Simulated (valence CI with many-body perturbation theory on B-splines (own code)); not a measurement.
## No⁶³⁺ in three bases

Calculated by valence CI with perturbative core correlation (CI+MBPT): three valence electrons over a frozen Dirac-Fock core [Kr], a basis of 7 s, 7 p, 8 d, 6 f, 4 g, 1 h functions for each j, with the one-electron correlation potential Σ1, the two-electron term Σ2, the three-electron term Σ3, Breit, model QED; selected CI, second order for the rest, scaled by the run's own slope (own B-spline code, finite nucleus).

No measured spectrum was set against this ion. As an estimate, large intervals hold to a few tenths of a per cent, small ones and those within an open d or f shell to about a per cent. The list stops below the first excitations out of the core. Only levels of the ground parity were solved; by the run's estimate the other parity begins above the list, which can be wrong where configurations are misplaced.

The reference run has the lowest level (4d3/2^3) J=3/2 and an ionisation energy of 4321.67 eV. Its largest variational space holds 4826 state functions.

Levels are named by their leading jj configuration (3d3/2^4 stands for four electrons in 3d with j = 3/2), which in mixed levels can hold well under half, so a name can repeat and another be missing. Letters in brackets count levels of one name in rising energy.

Changed runs:
A. basis 6 s, 6 p, 5 d, 5 f, 1 g
B. basis 5 s, 5 p, 4 d, 4 f

Excitation energies of the reference run in cm⁻¹, and shifts in cm⁻¹:

```tsv
Level	Reference	A	B
(4d3/2^2 4d5/2) J=5/2 [a]	763036	-204	-592
(4d3/2^2 4d5/2) J=3/2	789445	-169	-253
(4d3/2^2 4d5/2) J=9/2	814321	+6.8	+193
(4d3/2^2 4d5/2) J=7/2	817394	-22	+98
(4d3/2^2 4d5/2) J=1/2	817739	-88	+98
(4d3/2^2 4d5/2) J=5/2 [b]	938508	+116	+809
(4d3/2 4d5/2^2) J=7/2 [a]	1568740	-218	-591
(4d3/2 4d5/2^2) J=9/2	1596330	-136	-251
(4d3/2 4d5/2^2) J=3/2	1616830	-121	-212
(4d3/2 4d5/2^2) J=1/2	1632500	-61	+197
(4d3/2 4d5/2^2) J=5/2 [a]	1632780	-143	-117
(4d3/2 4d5/2^2) J=11/2	1642700	+12	+372
Ionisation energy (eV)	4321.67	-0.05	-0.14
```

Time and hardware: 3 timed runs behind this took 34 to 40 s of wall time each, on one thread of Arm Neoverse V1. The hosts were shared with other jobs, which can slow a run.
